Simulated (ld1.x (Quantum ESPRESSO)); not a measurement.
**Lr (Z = 103) ultrasoft: all-electron and pseudo phase curves**

Lr, ultrasoft, made with ld1.x (Quantum ESPRESSO) 7.5 (PBE, scalar-relativistic). Core [Rn], reference 5f14 6d0 7s2 7p1. Waves: 7s (bound): rcut 2.30, rcutus 2.85 bohr; 7s channel at 3.2 Ry: rcut 2.30, rcutus 2.85 bohr; 7p (bound): rcut 4.05, rcutus 4.35 bohr; 7p channel at -0.5 Ry: rcut 4.05, rcutus 4.35 bohr; 6d (bound, empty): rcut 2.95, rcutus 3.80 bohr; 6d channel at -0.8 Ry: rcut 2.95, rcutus 3.80 bohr; 5f (bound): rcut 1.45, rcutus 1.55 bohr; 5f channel at 2.55 Ry: rcut 1.45, rcutus 1.55 bohr. Local part: all-electron potential smoothed inside 1.55 bohr (lloc = -1). Core correction: none. Augmentation charge: PSQ, inside the norm-conserving radii.

The phase is arctan(r·u′/u) with u = r·R(r), unwrapped; energies in Ry, scanned from -3 to 5 Ry. A pole is an energy at which the radial function vanishes at the test radius. The pseudo phase is shifted by a multiple of π to meet the all-electron one at the reference energy, and phase errors are pseudo minus all-electron; the curves can meet again beyond the range given. Levels narrower than the energy grid can be missing from the lists of poles. Where the grid stepped over a known ghost or core level, its pole and its step of π were put in at the level’s energy.

```csv
channel,radius (bohr),reference energy (Ry),"poles, all-electron","poles, pseudo",unbroken range about the reference energy with phases within 0.05 rad,phase error 1 Ry above the reference energy (rad)
s,4.70,-0.48,"-0.28, 2.07","-0.28, 2.07",the whole range,-0.003
p,4.70,-0.14,"-2.38, 0.47, 3.15","0.44, 3.10",-2.4 to 1.0,-0.028
d,4.70,-0.22,"-0.11, 1.67, 4.73","-0.96, -0.10, 3.71",-0.3 to 0.0,+1.860
f,4.70,-1.05,"1.29, 3.58","1.29, 3.58",the whole range,-0.000
```

Note: ghost state, extra bound levels that the all-electron valence spectrum of the same l lacks: s at -106.3 eV (p, d not tested). A true bound ghost makes a file unfit for plane-wave use. Its overlap operator is not positive definite in a basis up to 400 Ry (lowest eigenvalue p -0.04, d -4.97), so the file is unfit for use: the generalised eigenproblem breaks down once the basis is large enough, and its test numbers describe a broken file.

Phases in the p channel:

| E (Ry) | all-electron | pseudo |
| --- | --- | --- |
| -3.00 | 4.582 | 1.441 |
| -2.76 | 4.576 | 1.435 |
| -2.52 | 4.568 | 1.427 |
| -2.28 | 1.422 | 1.419 |
| -2.04 | 1.410 | 1.408 |
| -1.80 | 1.397 | 1.395 |
| -1.56 | 1.380 | 1.379 |
| -1.32 | 1.358 | 1.356 |
| -1.08 | 1.327 | 1.324 |
| -0.84 | 1.276 | 1.272 |
| -0.60 | 1.178 | 1.176 |
| -0.36 | 0.895 | 0.894 |
| -0.12 | -0.481 | -0.481 |
| 0.12 | -1.331 | -1.334 |
| 0.36 | -1.524 | -1.531 |
| 0.60 | -1.619 | -1.632 |
| 0.84 | -1.694 | -1.720 |
| 1.08 | -1.785 | -1.848 |
| 1.32 | -1.956 | -2.187 |
| 1.56 | -2.561 | -3.610 |
| 1.80 | -4.022 | -4.346 |
| 2.04 | -4.428 | -4.523 |
| 2.28 | -4.557 | -4.601 |
| 2.52 | -4.622 | -4.647 |
| 2.76 | -4.664 | -4.678 |
| 3.00 | -4.695 | -4.703 |
| 3.24 | -4.721 | -4.724 |
| 3.48 | -4.746 | -4.744 |
| 3.72 | -4.772 | -4.763 |
| 3.96 | -4.803 | -4.784 |
| 4.20 | -4.844 | -4.808 |
| 4.44 | -4.912 | -4.839 |
| 4.68 | -5.063 | -4.884 |
| 4.92 | -5.681 | -4.960 |

Time and hardware: the calculation behind this took 4.4 s of wall time on one thread (processor not recorded).
